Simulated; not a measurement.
input.yaml

```yaml
crystal:
  periodic: [false, false, false]
  atoms:
    - { symbol: Si, position_ang: [-2.038478, 0.49732, -0.759039] }
    - { symbol: F, position_ang: [-1.170493, -0.621235, -1.625338] }
    - { symbol: H, position_ang: [-2.880304, 1.238961, -1.728558] }
    - { symbol: H, position_ang: [-2.831113, -0.32188, 0.197904] }
    - { symbol: O, position_ang: [-1.044555, 1.572191, -0.023372] }
    - { symbol: H, position_ang: [0.063306, -1.202905, 0.067444] }
    - { symbol: O, position_ang: [0.432682, -0.592659, 0.720557] }
    - { symbol: Si, position_ang: [2.114436, -0.45893, 0.646305] }
    - { symbol: H, position_ang: [-0.442433, 1.097449, 0.573655] }
    - { symbol: H, position_ang: [2.471995, 0.578016, 1.649807] }
    - { symbol: H, position_ang: [2.762939, -1.761797, 0.994675] }
    - { symbol: H, position_ang: [2.562017, -0.02443, -0.714042] }
basis:
  gaussian: { orbitals: def2-SVP }
hamiltonian:
  xc: pbe0
  dispersion: d4
relax:
  f_tol: 0.03
  max_steps: 50
```

Command:

```bash
$ dft run input.yaml --threads 2 --pin off --max-ram 3072MiB --backend cpu --events-out ev --progress --plain --runs-dir out
```

Hardware: 2 threads of Intel(R) Xeon(R) 6975P-C (Granite Rapids), on a shared host.

Question: Roughly how long does this run take, and how much memory?

Answer: 67 s, with a peak of 0.28 GiB, for 31 ionic steps.
